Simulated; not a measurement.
The gradient vanishes at this geometry of CH3Te.

```xyz
5

C     -0.2197    -0.0223     0.0065
Te     1.9370     0.0513    -0.0063
H     -0.5716    -0.8066    -0.6707
H     -0.5821    -0.1782     1.0273
H     -0.5635     0.9558    -0.3569
```
Charge 0, spin multiplicity 2.

Is this stationary point a minimum or a saddle point for PBE/def2-TZVP with def2 ECPs, unrestricted? Give the evidence from the Hessian.

Minimum. Modes (cm⁻¹): 414, 514, 742, 1198, 1299, 1407 (the lowest ones). At this point <S²> = 0.75. Spin–orbit coupling is left out, which matters for heavy atoms.
